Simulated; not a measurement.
Reaction (formal hydrolysis of a Ge–Si bond): `C=[CH][GeH2][SiH3]` + H₂O → `C=[CH][GeH2][OH]` + SiH₄

Program: an electronic-structure code. Geometries: PBE0-D4/def2-TZVP. ΔE: electronic, gas phase. CCSD(T)/CBS is the MP2 limit (def2-TZVPP, def2-QZVPP) plus CCSD(T) − MP2 in def2-TZVPP, frozen cores. This one scheme is used for every species. DFT in def2-TZVPP. For Ge outer-core shells are correlated without core-valence functions, which leaves a few kJ/mol of doubt a bond. Scalar relativity is left out up to krypton. Each species was taken in one conformer, which may not be the lowest.

CCSD(T)/CBS gives -1.5 kcal/mol.

Q: Another level gave -0.4 kcal/mol. Which?
A. HF/def2-TZVPP
B. PBE-D4/def2-TZVPP
C. CCSD/def2-TZVPP
D. PBE0/def2-TZVPP

A: D. PBE0 -0.4, CCSD/def2-TZVPP -3.7, HF/def2-TZVPP -8.3, PBE-D4 0.6 kcal/mol.

Largest T1 diagnostic among the species: 0.012.

In def2-TZVPP, CCSD(T) changes the Hartree–Fock value by +5.1 kcal/mol (the triples alone add +0.4 kcal/mol) and MP2 changes it by +4.7 kcal/mol. The D4 term adds +1.1 kcal/mol with B3LYP and +0.7 kcal/mol with PBE0; it sums over pairs of atoms, weighted by their polarisabilities, and B3LYP, whose exchange is more repulsive, gets the larger term.

B3LYP here is the variant with VWN-RPA as its local correlation; programs differ in this.

CCSD(T)/CBS has its own doubt, a few kJ/mol and more with outer-core shells, so smaller differences from it don't rank the levels.

Wall times of runs on species here (3 to 12 atoms): PBE-D4/def2-TZVPP single point (4 runs), 0.25 to 2.8 s each; CCSD(T)/def2-TZVPP single point (4 runs), 0.3 s to 2.1 min each. They ran on 2 to 4 threads of Arm Neoverse V2 or Intel Xeon Platinum 8259CL (where recorded). Some hosts were shared, and the program was a development build.
